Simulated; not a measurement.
In(NMe3)H3 (C3H12InN), relaxed as a singlet with RKS PBE0-D4/def2-SVP, starting from the GFN2-xTB geometry. Force threshold 0.02 eV/Å.

In the def2 sets In takes a core potential; there is no spin–orbit coupling. Another isomer (singlet) lies 1.14 eV lower at PBE0-D4/def2-TZVP; other spin states weren't run for this one.

Start:

Cartesian coordinates in Å:
```
C 0.337 -0.077 -1.491
C -1.214 0.933 0.017
C 1.115 0.905 0.540
In -0.248 -1.836 0.975
N 0.026 0.182 -0.095
H 0.481 0.853 -2.056
H -0.479 -0.648 -1.937
H 1.245 -0.680 -1.547
H -2.023 0.350 -0.426
H -1.442 1.087 1.073
H -1.148 1.906 -0.487
H 0.880 1.046 1.597
H 2.027 0.308 0.471
H 1.283 1.882 0.070
H 1.316 -2.458 0.780
H -1.477 -2.484 0.006
H -0.679 -1.268 2.511
```

```
step  energy (eV)  largest force component (eV/Å)  SCF passes
   1   -9960.6540                           0.687          14
   2   -9960.7518                           0.254          18
   3   -9960.7598                           0.182          19
   4   -9960.7648                           0.027          19
   5   -9960.7650                           0.020          12
```

Force components are those of the run's own axes.

End:

```xyz
17

C     0.3436   -0.0780   -1.5025
C    -1.2254    0.9380    0.0117
C     1.1191    0.9102    0.5490
In   -0.2563   -1.9126    1.0175
N     0.0264    0.1966   -0.1045
H     0.4877    0.8582   -2.0757
H    -0.4728   -0.6530   -1.9615
H     1.2637   -0.6760   -1.5632
H    -2.0417    0.3612   -0.4454
H    -1.4657    1.0952    1.0726
H    -1.1599    1.9230   -0.4897
H     0.8785    1.0648    1.6102
H     2.0403    0.3141    0.4870
H     1.2983    1.8953    0.0764
H     1.3681   -2.4909    0.7469
H    -1.5410   -2.5015   -0.0067
H    -0.6631   -1.2445    2.5779
```

By distances, no bond broke or formed. The bond that changes most is In4–N5, from 2.30 to 2.41 Å (atoms count from 1).

No frequencies were taken in this run, so the end may be a saddle point.

Hardware: 4 threads of Arm Neoverse V2 on a shared host. Wall time 13 s.
